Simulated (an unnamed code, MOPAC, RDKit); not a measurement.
System: N,N-disilylethenamine, C$_{2}$H$_{9}$NSi$_{2}$, charge 0, multiplicity 1. SMILES: C=CN([SiH3])[SiH3]

Atoms: C1, C2, N3, Si4, Si5, H6, H7, H8, H9, H10, H11, H12, H13, H14. Bonds: C1-C2, C1-H6, C1-H7, C2-N3, C2-H8, N3-Si4, N3-Si5, Si4-H9, Si4-H10, Si4-H11, Si5-H12, Si5-H13, Si5-H14.

Bond lengths (Å) and angles (degrees) optimised at UFF with RDKit; PM6 with MOPAC; HF/STO-3G with the unnamed code, each started from the B3LYP-D3(BJ)/def2-TZVP structure (unnamed code) of the last column. A row stands for all coordinates that are equal there; 13 of 31 kinds are shown. No wavenumbers were computed at UFF, HF/STO-3G, so these may be saddle points.

```json
[
 {"coordinate": "C1-C2", "UFF": "1.334", "PM6": "1.339", "HF/STO-3G": "1.317", "B3LYP-D3(BJ)/def2-TZVP": "1.334"},
 {"coordinate": "C1-H6", "UFF": "1.080", "PM6": "1.080", "HF/STO-3G": "1.077", "B3LYP-D3(BJ)/def2-TZVP": "1.083"},
 {"coordinate": "C1-H7", "UFF": "1.082", "PM6": "1.079", "HF/STO-3G": "1.076", "B3LYP-D3(BJ)/def2-TZVP": "1.080"},
 {"coordinate": "C2-N3", "UFF": "1.440", "PM6": "1.432", "HF/STO-3G": "1.418", "B3LYP-D3(BJ)/def2-TZVP": "1.404"},
 {"coordinate": "C2-H8", "UFF": "1.084", "PM6": "1.104", "HF/STO-3G": "1.088", "B3LYP-D3(BJ)/def2-TZVP": "1.085"},
 {"coordinate": "N3-Si4", "UFF": "1.801", "PM6": "1.782", "HF/STO-3G": "1.744", "B3LYP-D3(BJ)/def2-TZVP": "1.749"},
 {"coordinate": "N3-Si5", "UFF": "1.793", "PM6": "1.777", "HF/STO-3G": "1.743", "B3LYP-D3(BJ)/def2-TZVP": "1.748"},
 {"coordinate": "Si4-H9", "UFF": "1.471", "PM6": "1.473 to 1.479", "HF/STO-3G": "1.424", "B3LYP-D3(BJ)/def2-TZVP": "1.480"},
 {"coordinate": "C1-C2-N3", "UFF": "123.4", "PM6": "124.7", "HF/STO-3G": "127.9", "B3LYP-D3(BJ)/def2-TZVP": "126.8"},
 {"coordinate": "C2-N3-Si4", "UFF": "124.5", "PM6": "121.1", "HF/STO-3G": "118.8", "B3LYP-D3(BJ)/def2-TZVP": "119.8"},
 {"coordinate": "C2-N3-Si5", "UFF": "118.8", "PM6": "120.6", "HF/STO-3G": "118.8", "B3LYP-D3(BJ)/def2-TZVP": "120.2"},
 {"coordinate": "Si4-N3-Si5", "UFF": "116.7", "PM6": "118.3", "HF/STO-3G": "122.3", "B3LYP-D3(BJ)/def2-TZVP": "119.9"},
 {"coordinate": "C2-C1-H6", "UFF": "122.5", "PM6": "126.2", "HF/STO-3G": "123.4", "B3LYP-D3(BJ)/def2-TZVP": "123.3"}
]
```

A range marks coordinates that this level makes unequal.

Mean signed difference of all 13 bond lengths from B3LYP-D3(BJ)/def2-TZVP: UFF 0.006 Å, PM6 0.006 Å, HF/STO-3G -0.028 Å.
